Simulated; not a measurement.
Task: Cm, 96 electrons, occupied as [Rn] 5f7 6d1 7s2. Method: scalar-relativistic Kohn-Sham, PBE, spin-unpolarised, spherical densities, point nucleus; computed with a radial shooting solver on a logarithmic mesh with Libxc functionals. Some entries of the table are withheld. Estimate them.

orbital  occ.  eigenvalue (eV)  <r> (bohr)
1s          2        -128985.9     0.01277
2s          2        -24520.08     0.05363
2p          6              (1)         (2)
3s          2              (3)      0.1385
3p          6        -5044.105      0.1439
3d         10        -4049.944      0.1312
4s          2        -1642.346      0.2986
4p          6        -1240.344      0.3237
4d         10        -862.2319      0.3351
4f         14        -470.3127      0.3275
5s          2        -374.3239      0.6128
5p          6              (4)      0.6923
5d         10              (5)      0.8043
6s          2         -56.0525       1.343
6p          6         -25.9500       1.682
5f          7          -6.7996       1.230
7s          2          -4.5268       3.826
6d          1              (6)       3.206

Result: 
(1) 2p eigenvalue (eV): -20024.50
(2) 2p <r> (bohr): 0.05065
(3) 3s eigenvalue (eV): -6278.189
(4) 5p eigenvalue (eV): -247.4924
(5) 5d eigenvalue (eV): -121.0434
(6) 6d eigenvalue (eV): -2.0068

Cost: the run behind this took 0.28 s of wall time on one thread (processor not recorded).
